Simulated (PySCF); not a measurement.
Compound: CH4BIS.
Numbering: `[CH3:1][S:2][BH:3][I:4]` (hydrogens: H5, H6, H7 on C1; H8 on B3)

A GFN2-xTB structure was refined with PySCF, PBE0-D3(BJ)/def2-SVP geometry optimisation, gas phase, def2 core potentials past Kr. Its GFN2-xTB values:

```json
{"coordinate": "C1–S2", "GFN2-xTB": "1.799 Å"}
{"coordinate": "C1–H5", "GFN2-xTB": "1.100 Å"}
{"coordinate": "S2–B3", "GFN2-xTB": "1.742 Å"}
{"coordinate": "B3–I4", "GFN2-xTB": "2.129 Å"}
{"coordinate": "B3–H8", "GFN2-xTB": "1.187 Å"}
{"coordinate": "C1–S2–B3", "GFN2-xTB": "105.6°"}
{"coordinate": "S2–C1–H5", "GFN2-xTB": "107.5°"}
{"coordinate": "S2–C1–H6", "GFN2-xTB": "112.3°"}
{"coordinate": "S2–B3–I4", "GFN2-xTB": "126.6°"}
{"coordinate": "S2–B3–H8", "GFN2-xTB": "117.1°"}
{"coordinate": "I4–B3–H8", "GFN2-xTB": "116.2°"}
{"coordinate": "H5–C1–H6", "GFN2-xTB": "109.8°"}
```

Question: How do these coordinates change at the PBE0-D3(BJ)/def2-SVP level?

Answer: 
```
coordinate  PBE0-D3(BJ)/def2-SVP (Å or °)  change
     S2–B3                          1.761  +0.019
     B3–H8                          1.202  +0.015
     C1–S2                          1.813  +0.014
     C1–H5                          1.098  -0.002
     B3–I4                          2.129   0.000
  I4–B3–H8                          118.0    +1.8
  S2–C1–H6                          110.6    -1.7
  C1–S2–B3                          107.0    +1.4
  S2–B3–I4                          125.6    -1.0
  S2–C1–H5                          106.8    -0.7
  S2–B3–H8                          116.5    -0.6
  H5–C1–H6                          109.7    -0.1
```

The energy falls by 0.46 kcal/mol over 4 energy and gradient evaluations, the largest force component goes from 0.0113 to 2.8e-04 Eh/bohr, and the atoms move by 0.025 Å rms after alignment. The bond that changes most is S2–B3 (ends: sulfur bonded to B and C; three-coordinate boron), which lengthens by 0.019 Å. Bonds longer at the end by more than 0.005 Å: 4 of 7; shorter: 1. Rotational constants go from 8897, 1259, 1111 to 8701, 1252, 1102 MHz.

The run used 92 basis functions and 30 SCF cycles in all.

Stationary, but not proved a minimum. The numbers are those of one conformer.

Shape of the structure used: `[CH3:1][S:2][BH:3][I:4]`: C1–S2–B3–I4 0°.

Time and hardware: the PBE0-D3(BJ)/def2-SVP geometry optimisation behind this (8 atoms in its input) took 15 s (wall time) on one thread of Arm Neoverse V1, with a peak memory of 0.38 GiB. The host was shared with other jobs, which can slow a run.
